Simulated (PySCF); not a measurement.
Ga(H)(Cl)2(OH2) (Cl2GaH3O), SMILES O.[Cl][GaH][Cl] (of its parts, which are bonded in the computed structure), neutral, multiplicity 1.

Geometry: B3LYP-D3(BJ)/def2-SVP. The structure was generated by enumeration; whether it is a known compound was not checked.

Two levels are set side by side: PBE/def2-TZVP (PySCF) and M06-2X/def2-TZVP (PySCF). Same geometry, gas phase. Differences are taken from unrounded values.

```tsv
quantity	M06-2X
orbital gap (eV)	10.22
highest occupied level (eV)	-10.00
lowest empty level (eV)	0.22
dipole moment (D)	3.42
mean polarisability (bohr³)	56.0
```

Question: What does PBE give, and how far is it from M06-2X? (An estimate is asked for; the answer gives what the named calculation found.)

Answer: 
```tsv
quantity	PBE	PBE minus M06-2X
orbital gap (eV)	5.92	-4.30
highest occupied level (eV)	-7.28	2.73
lowest empty level (eV)	-1.36	-1.57
dipole moment (D)	3.29	-0.12
mean polarisability (bohr³)	60.0	3.9
```

PBE's occupied levels lie high since its potential decays too fast outside the molecule; exact exchange lowers them and widens the gap. Loosely held outer electrons make PBE densities more polarisable. Differences between two approximate levels are no errors against the true value.

Rough cost on one machine, each run with all the roots and properties that it gave: M06-2X against PBE about 3 times.
